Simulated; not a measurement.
Reactions of CH3GeNS (`S=C=[N][GeH3]`).

Isolated molecules relaxed with PBE0-D4/def2-TZVP; ΔE leaves out vibrations. CCSD(T)/CBS adds triple-zeta CCSD(T) − MP2 to the extrapolated MP2 energy (def2 sets, frozen cores). This one scheme is used for every species, atoms too. DFT in def2-TZVPP. B3LYP here is the variant with VWN-RPA as its local correlation; programs differ in this. Open shells (•) are unrestricted, without spin–orbit coupling. Spin–orbit coupling would lower the free atoms: a little for C, S; clearly for Ge. Bonds to Ge are less sure, by a few kJ/mol each and by 10 to 20 or more in all where they break to atoms, as the def2 sets lack core-valence functions. Scalar relativity is left out up to krypton. Each species was taken in one conformer, which may not be the lowest.

```tsv
reaction	ωB97M-V (kJ/mol)	B3LYP-D4 (kJ/mol)	CCSD(T)/CBS(def2) (kJ/mol)
`S=C=[N][GeH3]` → `N#C[S][GeH3]`	33	45	31
`S=C=[N][GeH3]` → `S=[C]1[NH][GeH2]1`	160	162	157
`S=C=[N][GeH3]` → C• + Ge• + 3 H• + N• + S•	2412	2417	2405
`S=C=[N][GeH3]` → `N#[C][GeH2][SH]`	-19	2	-24
`S=C=[N][GeH3]` → `N=C=S` + `[GeH2]`	209	201	220
`S=C=[N][GeH3]` + `F[SiH](F)S` → `F[SiH](F)[S][GeH3]` + `N=C=S`	-6	-7	-3
```

Largest T1 diagnostic: 0.019, for `N=C=S`.

Wall-clock times of runs on species here (3 to 9 atoms): PBE0-D4/def2-TZVPP single point (8 runs), 0.55 to 4.2 s each on 2 to 4 threads; PBE0-D4/def2-TZVP vibrational analysis (7 runs), 3 s to 2.3 min each on 2 threads. They ran on various AMD EPYC, Arm Neoverse and Intel Xeon processors (where recorded). Some hosts were shared, so the times are rough. The program was a development build.
